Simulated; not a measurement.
Ionisation ladder of hafnium, from Hf XXIII to Hf XLIV. Each ion is in the ground configuration listed by NIST, and IE = E(next ion) - E(this ion). All-electron calculation, scalar-relativistic Kohn-Sham, PBE, spin-unpolarised, spherical densities, point nucleus. Program: a radial shooting solver on a logarithmic mesh with Libxc functionals.

species         configuration  E (hartree)  IE, Delta-SCF (eV)  -e(HOMO) (eV)  HOMO  IE, NIST (eV)       kind  error (eV)
Hf XXIII        [Kr] 4d10 4f4  -14881.8002              626.36         604.01    4f            650     theory       -23.6
Hf XXIV         [Kr] 4d10 4f3  -14858.7818              671.94         649.03    4f            690     theory       -18.1
Hf XXV          [Kr] 4d10 4f2  -14834.0884              718.67         695.20    4f            730     theory       -11.3
Hf XXVI         [Kr] 4d10 4f1  -14807.6778              766.52         742.50    4f            772     theory        -5.5
Hf XXVII            [Kr] 4d10  -14779.5088              1008.5         985.34    4d           1002     theory        +6.5
Hf XXVIII            [Kr] 4d9  -14742.4465              1056.3         1032.9    4d           1047     theory        +9.3
Hf XXIX              [Kr] 4d8  -14703.6266              1104.8         1081.0    4d           1094     theory       +10.8
Hf XXX               [Kr] 4d7  -14663.0267              1153.8         1129.8    4d           1146     theory        +7.8
Hf XXXI              [Kr] 4d6  -14620.6243              1203.5         1179.1    4d           1195     theory        +8.5
Hf XXXII             [Kr] 4d5  -14576.3972              1253.7         1229.1    4d           1245     theory        +8.7
Hf XXXIII            [Kr] 4d4  -14530.3240              1304.5         1279.6    4d           1311     theory        -6.5
Hf XXXIV             [Kr] 4d3  -14482.3831              1355.9         1330.8    4d           1362     theory        -6.1
Hf XXXV              [Kr] 4d2  -14432.5537              1407.9         1382.4    4d           1417     theory        -9.1
Hf XXXVI             [Kr] 4d1  -14380.8155              1460.4         1434.7    4d           1467     theory        -6.6
Hf XXXVII                [Kr]  -14327.1487              1695.9         1670.3    4p           1669     theory       +26.9
Hf XXXVIII  [Ar] 3d10 4s2 4p5  -14264.8271              1749.0         1723.3    4p           1719     theory       +30.0
Hf XXXIX    [Ar] 3d10 4s2 4p4  -14200.5537              1802.4         1776.6    4p           1776     theory       +26.4
Hf XL       [Ar] 3d10 4s2 4p3  -14134.3182              1856.0         1830.1    4p           1827     theory       +29.0
Hf XLI      [Ar] 3d10 4s2 4p2  -14066.1121              1909.8         1883.8    4p           1963     theory       -53.2
Hf XLII     [Ar] 3d10 4s2 4p1  -13995.9292              1963.7         1937.6    4p           2022     theory       -58.3
Hf XLIII        [Ar] 3d10 4s2  -13923.7642              2173.5         2146.5    4s           2159     theory       +14.5
Hf XLIV         [Ar] 3d10 4s1  -13843.8906              2229.5         2202.2    4s           2219  semi-emp.       +10.6

Reference values: NIST Atomic Spectra Database (exp. = measured, semi-emp. = semi-empirical, theory = theoretical value adopted there). The ionisation energy per charge of the ion left behind rises most, in proportion, at Hf XXVII ([Kr] 4d10), from 29.481 to 37.353 eV. Spin polarisation and multiplet splitting are left out, so open shells lie too high by an amount that depends on their filling. Spin-orbit splitting is averaged out at the scalar-relativistic level.

Beside tabulated values, note that spin-unpolarised runs miss the spin-polarisation part of the exchange energy of open shells.

Run times: 23 timed runs behind this took 0.08 to 0.12 s of wall time each (median 0.1 s), on one thread (processor not recorded).
